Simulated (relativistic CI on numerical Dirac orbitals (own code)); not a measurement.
Og40+: q coefficients and field-shift factors

Calculated at this level of theory: Dirac-Coulomb-Breit CI, KLI orbitals optimised for each configuration, derivatives by finite differences, unscaled Slater integrals, QED left out (own radial code, finite nucleus).

Configuration list (outside the closed core [Kr] 4d10 4f14 5s2): 5p6 5d10, 5p6 5d9 5f, 5p6 5d9 6s, 5p5 5d10 5f, 5p6 5d9 6p. Double excitations out of closed p, d and f shells are left out; levels of such configurations are missing from the list, as are those of other unlisted configurations, and high levels can miss mixing partners.

With x = (α/α₀)² − 1 an excitation energy changes as ω = ω₀ + qx; K = 2q/ω₀ is the relative enhancement. Terms are leading LS components, so labels can repeat. The field-shift factor is F = δν/δ⟨r²⟩ for the transition from the lowest level.

Lowest level 5p6 5d10 1S_0.

```
           Level  ω₀ (cm⁻¹)    q (cm⁻¹)         K  F (GHz/fm²)
5p6 5d9 5f 3P°_0    1801118      -10640   -0.0118          518
5p6 5d9 5f 3P°_1    1827565       -5586  -0.00611          527
5p6 5d9 5f 3H°_5    1856217      -12180   -0.0131          526
5p6 5d9 5f 3D°_2    1860242      -10700   -0.0115          531
5p6 5d9 5f 3F°_3    1880836      -11140   -0.0118          533
5p6 5d9 5f 3G°_4    1884750      -12010   -0.0127          530
5p6 5d9 5f 3H°_6    1950020       80410    0.0825          620
5p6 5d9 5f 1D°_2    1957229       81020    0.0828          622
5p6 5d9 5f 3F°_4    1985946       80280    0.0808          625
5p6 5d9 5f 3G°_5    1999562       79690    0.0797          627
5p6 5d9 5f 3D°_3    2007277       79070    0.0788          628
5p6 5d9 5f 3D°_1    2082488      160100     0.154          682
 5p6 5d9 6s 3D_3    2256575  -2.743e+06     -2.43        26300
5p6 5d9 5f 3H°_4    2260143      402800     0.356          805
 5p6 5d9 6s 1D_2    2271881  -2.722e+06      -2.4        26200
5p6 5d9 5f 3F°_2    2275369      403400     0.355          813
5p6 5d9 5f 3G°_3    2314197      403400     0.349          814
5p6 5d9 5f 3P°_2    2357184      492700     0.418          901
5p6 5d9 5f 3H°_5    2382239      495700     0.416          904
5p6 5d9 5f 3F°_3    2402508      493200     0.411          910
5p6 5d9 5f 3G°_4    2408397      495900     0.412          908
5p6 5d9 5f 1P°_1    2576234      266300     0.207          953
 5p6 5d9 6s 3D_1    2671365  -2.324e+06     -1.74        26600
```

At this charge energies of transitions that change n are usually good to better than 1 %, and those within a shell (Δn = 0) to a few per cent.
